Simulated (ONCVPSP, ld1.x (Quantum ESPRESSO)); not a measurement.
## Pseudopotentials across the periodic table

Generated with ld1.x 7.5 (TM, RRKJ, ultrasoft, PAW), atompaw 4.2 or ONCVPSP 4.0.1. The cutoff is in Ry: for ld1.x and atompaw files where the sum of valence levels is converged to 10 mRy in a Bessel basis, for ONCV files where the hardest occupied wave has 1 mHa per electron of residual kinetic energy. The error is the largest all-electron minus pseudo excitation energy over each file’s own four to seven test configurations (ionisations up to +4, promotions, holes and added fractions of an electron), all of which were solved. The labels leave out finer settings (local radius, basis sizes, second energies), which also bear on the numbers. Spin-polarised tests are not counted. The rows are a selection from randomly drawn settings: files with unsolved tests, undetermined cutoffs or missed reference levels are left out.

A true bound ghost makes a file unfit for plane-wave use even where its test errors are small: the radial tests pick states by their node count and pass the ghost by.

| element | potential | cutoff (Ry) | largest error (meV) | bound ghosts |
| --- | --- | --- | --- | --- |
| V | ONCV, LDA (Perdew-Zunger), scalar-relativistic, rc 2.60/2.20/1.50 (spd), local smoothed, core correction no, reference 3d3 4s2, qcut 3/4.5/12.5, projectors 2/2/2 | 97 | +209 | p |
| Cr | ONCV, PBE, scalar-relativistic, rc 0.90/1.25/1.45 (spd), local smoothed, core correction yes, reference 3s2 3p6 3d5, qcut 7.4/11/8.7, projectors 1/2/3 | 301 | +1102 | none |
| Pd | ONCV, LDA (Perdew-Wang 92), scalar-relativistic, rc 1.40/1.35/1.20 (spd), local d, core correction yes, reference 4s2 4p6 4d8, qcut 9.8/10.9/8.4, projectors 2/2/0 | 75 | -2.8 | none |
| Ba | ONCV, LDA (Perdew-Zunger), scalar-relativistic, rc 2.60/3.25/2.80 (spd), local smoothed, core correction yes, reference 5s2 5p6 5d0.5 6s1.5, qcut 3.9/3.8/3.2, projectors 2/2/2 | 12 | +0.6 | none |
| Ir | ONCV, PBEsol, scalar-relativistic, rc 1.45/1.15/1.55 (spd), local smoothed, core correction yes, reference 5s2 5p6 5d7 6s2, qcut 7.6/6.9/6.8, projectors 2/3/2 | 203 | -19 | s |
| Rn | PAW, PW91, non-relativistic, rc 1.95/2.10/1.50 (spd), local smoothed, core correction yes, reference 5d10 6s2 6p4 | 70 | -54 | s, p |

Question: Fill in the row for Os: ONCV, PBE, fully relativistic, rc 1.75/1.55/2.45 (spd), local smoothed, core correction yes, reference 5s2 5p6 5d6 6s1, qcut 7.3/6.8/7.8, projectors 2/1/2.

Answer: cutoff 37 Ry, largest error -70 meV, bound ghosts: none.

Question: Fill in the row for Hf: ONCV, PBEsol, fully relativistic, rc 1.25/2.05/1.75 (spd), local smoothed, core correction yes, reference 5s2 5p6 5d2, qcut 5/7.1/5.1, projectors 2/2/1.

Answer: cutoff 150 Ry, largest error +39 meV, bound ghosts: s.

Run times: 8 timed runs behind this took 1.5 to 6.2 s of wall time each (median 4.3 s), on one thread (processor not recorded).
